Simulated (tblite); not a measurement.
Compound: C7H6F3 (charge +1).
Bonds: C1–C2, C2–C3, C2–C4, C4–C5 (triple), C5–C6, C6–F7, C6–C8 (double), C8–F9, C8–F10. Hydrogens: H11, H12, H13 on C1; H14, H15, H16 on C3.
Bond orders are those of one Lewis drawing.

Computed with GFN2-xTB (tblite), gas phase: Langevin dynamics at 300 K from the optimised GFN2-xTB geometry, time step 0.5 fs, friction 0.01 fs⁻¹, 2000 steps. The instantaneous temperature is 2·E(kin)/(3Nk) with all 3N coordinates.

```json
{"t (fs)": "0", "T (K)": "244", "E(pot) above start (eV)": "0.000", "C1–C2 (Å)": "1.460", "C2–C3 (Å)": "1.460", "C2–C4 (Å)": "1.365", "C4≡C5 (Å)": "1.225", "C5–C6 (Å)": "1.384", "C1–H11 (Å)": "1.088"}
{"t (fs)": "25", "T (K)": "144", "E(pot) above start (eV)": "0.259", "C1–C2 (Å)": "1.450", "C2–C3 (Å)": "1.461", "C2–C4 (Å)": "1.366", "C4≡C5 (Å)": "1.223", "C5–C6 (Å)": "1.400", "C1–H11 (Å)": "1.038"}
{"t (fs)": "50", "T (K)": "183", "E(pot) above start (eV)": "0.273", "C1–C2 (Å)": "1.453", "C2–C3 (Å)": "1.504", "C2–C4 (Å)": "1.356", "C4≡C5 (Å)": "1.247", "C5–C6 (Å)": "1.401", "C1–H11 (Å)": "1.101"}
{"t (fs)": "75", "T (K)": "169", "E(pot) above start (eV)": "0.348", "C1–C2 (Å)": "1.452", "C2–C3 (Å)": "1.499", "C2–C4 (Å)": "1.386", "C4≡C5 (Å)": "1.207", "C5–C6 (Å)": "1.358", "C1–H11 (Å)": "1.127"}
{"t (fs)": "100", "T (K)": "132", "E(pot) above start (eV)": "0.460", "C1–C2 (Å)": "1.431", "C2–C3 (Å)": "1.483", "C2–C4 (Å)": "1.355", "C4≡C5 (Å)": "1.236", "C5–C6 (Å)": "1.346", "C1–H11 (Å)": "1.042"}
{"t (fs)": "125", "T (K)": "217", "E(pot) above start (eV)": "0.287", "C1–C2 (Å)": "1.468", "C2–C3 (Å)": "1.529", "C2–C4 (Å)": "1.376", "C4≡C5 (Å)": "1.234", "C5–C6 (Å)": "1.365", "C1–H11 (Å)": "1.092"}
{"t (fs)": "150", "T (K)": "169", "E(pot) above start (eV)": "0.347", "C1–C2 (Å)": "1.424", "C2–C3 (Å)": "1.454", "C2–C4 (Å)": "1.397", "C4≡C5 (Å)": "1.208", "C5–C6 (Å)": "1.416", "C1–H11 (Å)": "1.113"}
{"t (fs)": "175", "T (K)": "189", "E(pot) above start (eV)": "0.310", "C1–C2 (Å)": "1.432", "C2–C3 (Å)": "1.468", "C2–C4 (Å)": "1.371", "C4≡C5 (Å)": "1.235", "C5–C6 (Å)": "1.372", "C1–H11 (Å)": "1.078"}
{"t (fs)": "200", "T (K)": "196", "E(pot) above start (eV)": "0.310", "C1–C2 (Å)": "1.447", "C2–C3 (Å)": "1.466", "C2–C4 (Å)": "1.392", "C4≡C5 (Å)": "1.243", "C5–C6 (Å)": "1.381", "C1–H11 (Å)": "1.079"}
{"t (fs)": "225", "T (K)": "161", "E(pot) above start (eV)": "0.331", "C1–C2 (Å)": "1.461", "C2–C3 (Å)": "1.438", "C2–C4 (Å)": "1.383", "C4≡C5 (Å)": "1.211", "C5–C6 (Å)": "1.415", "C1–H11 (Å)": "1.081"}
{"t (fs)": "250", "T (K)": "249", "E(pot) above start (eV)": "0.384", "C1–C2 (Å)": "1.485", "C2–C3 (Å)": "1.405", "C2–C4 (Å)": "1.377", "C4≡C5 (Å)": "1.226", "C5–C6 (Å)": "1.370", "C1–H11 (Å)": "1.106"}
{"t (fs)": "275", "T (K)": "228", "E(pot) above start (eV)": "0.494", "C1–C2 (Å)": "1.490", "C2–C3 (Å)": "1.412", "C2–C4 (Å)": "1.349", "C4≡C5 (Å)": "1.227", "C5–C6 (Å)": "1.370", "C1–H11 (Å)": "1.092"}
{"t (fs)": "300", "T (K)": "302", "E(pot) above start (eV)": "0.448", "C1–C2 (Å)": "1.477", "C2–C3 (Å)": "1.449", "C2–C4 (Å)": "1.384", "C4≡C5 (Å)": "1.201", "C5–C6 (Å)": "1.379", "C1–H11 (Å)": "1.084"}
{"t (fs)": "325", "T (K)": "302", "E(pot) above start (eV)": "0.614", "C1–C2 (Å)": "1.478", "C2–C3 (Å)": "1.497", "C2–C4 (Å)": "1.362", "C4≡C5 (Å)": "1.266", "C5–C6 (Å)": "1.365", "C1–H11 (Å)": "1.094"}
{"t (fs)": "350", "T (K)": "407", "E(pot) above start (eV)": "0.466", "C1–C2 (Å)": "1.480", "C2–C3 (Å)": "1.469", "C2–C4 (Å)": "1.354", "C4≡C5 (Å)": "1.191", "C5–C6 (Å)": "1.409", "C1–H11 (Å)": "1.128"}
{"t (fs)": "375", "T (K)": "262", "E(pot) above start (eV)": "0.539", "C1–C2 (Å)": "1.484", "C2–C3 (Å)": "1.519", "C2–C4 (Å)": "1.327", "C4≡C5 (Å)": "1.238", "C5–C6 (Å)": "1.357", "C1–H11 (Å)": "1.139"}
{"t (fs)": "400", "T (K)": "335", "E(pot) above start (eV)": "0.388", "C1–C2 (Å)": "1.464", "C2–C3 (Å)": "1.473", "C2–C4 (Å)": "1.345", "C4≡C5 (Å)": "1.227", "C5–C6 (Å)": "1.372", "C1–H11 (Å)": "1.078"}
{"t (fs)": "425", "T (K)": "308", "E(pot) above start (eV)": "0.504", "C1–C2 (Å)": "1.431", "C2–C3 (Å)": "1.449", "C2–C4 (Å)": "1.370", "C4≡C5 (Å)": "1.222", "C5–C6 (Å)": "1.422", "C1–H11 (Å)": "1.074"}
{"t (fs)": "450", "T (K)": "186", "E(pot) above start (eV)": "0.847", "C1–C2 (Å)": "1.415", "C2–C3 (Å)": "1.471", "C2–C4 (Å)": "1.387", "C4≡C5 (Å)": "1.239", "C5–C6 (Å)": "1.436", "C1–H11 (Å)": "1.116"}
{"t (fs)": "475", "T (K)": "323", "E(pot) above start (eV)": "0.562", "C1–C2 (Å)": "1.428", "C2–C3 (Å)": "1.435", "C2–C4 (Å)": "1.417", "C4≡C5 (Å)": "1.230", "C5–C6 (Å)": "1.397", "C1–H11 (Å)": "1.111"}
{"t (fs)": "500", "T (K)": "243", "E(pot) above start (eV)": "0.592", "C1–C2 (Å)": "1.429", "C2–C3 (Å)": "1.463", "C2–C4 (Å)": "1.392", "C4≡C5 (Å)": "1.245", "C5–C6 (Å)": "1.408", "C1–H11 (Å)": "1.079"}
{"t (fs)": "525", "T (K)": "298", "E(pot) above start (eV)": "0.346", "C1–C2 (Å)": "1.417", "C2–C3 (Å)": "1.497", "C2–C4 (Å)": "1.360", "C4≡C5 (Å)": "1.213", "C5–C6 (Å)": "1.391", "C1–H11 (Å)": "1.101"}
{"t (fs)": "550", "T (K)": "318", "E(pot) above start (eV)": "0.489", "C1–C2 (Å)": "1.429", "C2–C3 (Å)": "1.506", "C2–C4 (Å)": "1.375", "C4≡C5 (Å)": "1.227", "C5–C6 (Å)": "1.407", "C1–H11 (Å)": "1.108"}
{"t (fs)": "575", "T (K)": "252", "E(pot) above start (eV)": "0.508", "C1–C2 (Å)": "1.440", "C2–C3 (Å)": "1.493", "C2–C4 (Å)": "1.368", "C4≡C5 (Å)": "1.241", "C5–C6 (Å)": "1.387", "C1–H11 (Å)": "1.090"}
{"t (fs)": "600", "T (K)": "223", "E(pot) above start (eV)": "0.448", "C1–C2 (Å)": "1.440", "C2–C3 (Å)": "1.502", "C2–C4 (Å)": "1.352", "C4≡C5 (Å)": "1.198", "C5–C6 (Å)": "1.355", "C1–H11 (Å)": "1.071"}
{"t (fs)": "625", "T (K)": "276", "E(pot) above start (eV)": "0.390", "C1–C2 (Å)": "1.434", "C2–C3 (Å)": "1.506", "C2–C4 (Å)": "1.342", "C4≡C5 (Å)": "1.215", "C5–C6 (Å)": "1.375", "C1–H11 (Å)": "1.114"}
{"t (fs)": "650", "T (K)": "216", "E(pot) above start (eV)": "0.446", "C1–C2 (Å)": "1.455", "C2–C3 (Å)": "1.488", "C2–C4 (Å)": "1.349", "C4≡C5 (Å)": "1.234", "C5–C6 (Å)": "1.408", "C1–H11 (Å)": "1.138"}
{"t (fs)": "675", "T (K)": "255", "E(pot) above start (eV)": "0.400", "C1–C2 (Å)": "1.452", "C2–C3 (Å)": "1.484", "C2–C4 (Å)": "1.372", "C4≡C5 (Å)": "1.227", "C5–C6 (Å)": "1.400", "C1–H11 (Å)": "1.114"}
{"t (fs)": "700", "T (K)": "329", "E(pot) above start (eV)": "0.372", "C1–C2 (Å)": "1.452", "C2–C3 (Å)": "1.446", "C2–C4 (Å)": "1.376", "C4≡C5 (Å)": "1.218", "C5–C6 (Å)": "1.372", "C1–H11 (Å)": "1.047"}
{"t (fs)": "725", "T (K)": "208", "E(pot) above start (eV)": "0.601", "C1–C2 (Å)": "1.519", "C2–C3 (Å)": "1.433", "C2–C4 (Å)": "1.380", "C4≡C5 (Å)": "1.212", "C5–C6 (Å)": "1.377", "C1–H11 (Å)": "1.068"}
{"t (fs)": "750", "T (K)": "259", "E(pot) above start (eV)": "0.531", "C1–C2 (Å)": "1.498", "C2–C3 (Å)": "1.412", "C2–C4 (Å)": "1.360", "C4≡C5 (Å)": "1.227", "C5–C6 (Å)": "1.389", "C1–H11 (Å)": "1.092"}
{"t (fs)": "775", "T (K)": "304", "E(pot) above start (eV)": "0.445", "C1–C2 (Å)": "1.499", "C2–C3 (Å)": "1.437", "C2–C4 (Å)": "1.368", "C4≡C5 (Å)": "1.241", "C5–C6 (Å)": "1.454", "C1–H11 (Å)": "1.107"}
{"t (fs)": "800", "T (K)": "326", "E(pot) above start (eV)": "0.597", "C1–C2 (Å)": "1.468", "C2–C3 (Å)": "1.434", "C2–C4 (Å)": "1.325", "C4≡C5 (Å)": "1.216", "C5–C6 (Å)": "1.444", "C1–H11 (Å)": "1.081"}
{"t (fs)": "825", "T (K)": "291", "E(pot) above start (eV)": "0.676", "C1–C2 (Å)": "1.484", "C2–C3 (Å)": "1.444", "C2–C4 (Å)": "1.353", "C4≡C5 (Å)": "1.231", "C5–C6 (Å)": "1.406", "C1–H11 (Å)": "1.057"}
{"t (fs)": "850", "T (K)": "344", "E(pot) above start (eV)": "0.561", "C1–C2 (Å)": "1.444", "C2–C3 (Å)": "1.487", "C2–C4 (Å)": "1.368", "C4≡C5 (Å)": "1.218", "C5–C6 (Å)": "1.391", "C1–H11 (Å)": "1.093"}
{"t (fs)": "875", "T (K)": "276", "E(pot) above start (eV)": "0.736", "C1–C2 (Å)": "1.423", "C2–C3 (Å)": "1.470", "C2–C4 (Å)": "1.413", "C4≡C5 (Å)": "1.215", "C5–C6 (Å)": "1.360", "C1–H11 (Å)": "1.180"}
{"t (fs)": "900", "T (K)": "394", "E(pot) above start (eV)": "0.660", "C1–C2 (Å)": "1.424", "C2–C3 (Å)": "1.454", "C2–C4 (Å)": "1.389", "C4≡C5 (Å)": "1.225", "C5–C6 (Å)": "1.333", "C1–H11 (Å)": "1.161"}
{"t (fs)": "925", "T (K)": "230", "E(pot) above start (eV)": "0.846", "C1–C2 (Å)": "1.446", "C2–C3 (Å)": "1.514", "C2–C4 (Å)": "1.389", "C4≡C5 (Å)": "1.244", "C5–C6 (Å)": "1.353", "C1–H11 (Å)": "1.107"}
{"t (fs)": "950", "T (K)": "283", "E(pot) above start (eV)": "0.627", "C1–C2 (Å)": "1.439", "C2–C3 (Å)": "1.502", "C2–C4 (Å)": "1.388", "C4≡C5 (Å)": "1.204", "C5–C6 (Å)": "1.382", "C1–H11 (Å)": "1.090"}
{"t (fs)": "975", "T (K)": "298", "E(pot) above start (eV)": "0.566", "C1–C2 (Å)": "1.425", "C2–C3 (Å)": "1.466", "C2–C4 (Å)": "1.358", "C4≡C5 (Å)": "1.259", "C5–C6 (Å)": "1.360", "C1–H11 (Å)": "1.075"}
{"t (fs)": "1000", "T (K)": "295", "E(pot) above start (eV)": "0.568", "C1–C2 (Å)": "1.466", "C2–C3 (Å)": "1.532", "C2–C4 (Å)": "1.362", "C4≡C5 (Å)": "1.217", "C5–C6 (Å)": "1.388", "C1–H11 (Å)": "1.098"}
```

**Question.** From 500 fs on, how do temperature and potential energy compare with equipartition?

**Answer.** The mean temperature of these 21 frames is 282 K against the target 300 K, and the mean potential energy 0.54 eV against 42 × kT/2 = 0.54 eV for 42 classical harmonic modes. For 16 atoms in a canonical ensemble the temperature itself scatters by T·√(2/(3N)) = 61 K; here its standard deviation is 45 K. The whole run lasts only 10 friction times of 100 fs, so these averages carry a wide statistical error.

**Question.** What are the kinetic and total energies of the listed frame with the highest potential energy?

**Answer.** The one at 450 fs, 0.847 eV above the start. Its kinetic energy is 3NkT/2 = 0.386 eV at 186 K, so the sum is 1.23 eV; over the listed frames the sum runs from 0.50 to 1.48 eV, since the thermostat adds and removes energy.

**Question.** How much do the listed bonds fluctuate from 500 fs on?

**Answer.** 
| bond | at the start (Å) | mean (Å) | standard deviation (Å) |
| --- | --- | --- | --- |
| C1–C2 | 1.460 | 1.452 | 0.028 |
| C2–C3 | 1.460 | 1.475 | 0.031 |
| C2–C4 | 1.365 | 1.369 | 0.019 |
| C4≡C5 | 1.225 | 1.225 | 0.015 |
| C5–C6 | 1.384 | 1.388 | 0.028 |
| C1–H11 | 1.088 | 1.099 | 0.031 |

The motion is classical and holds no zero-point motion.

What follows is the cost of the whole dynamics run. On one thread, Intel Xeon at 2.50 GHz (x86_64) (shared host), this took 46 s and 0.18 GiB of memory at its peak.
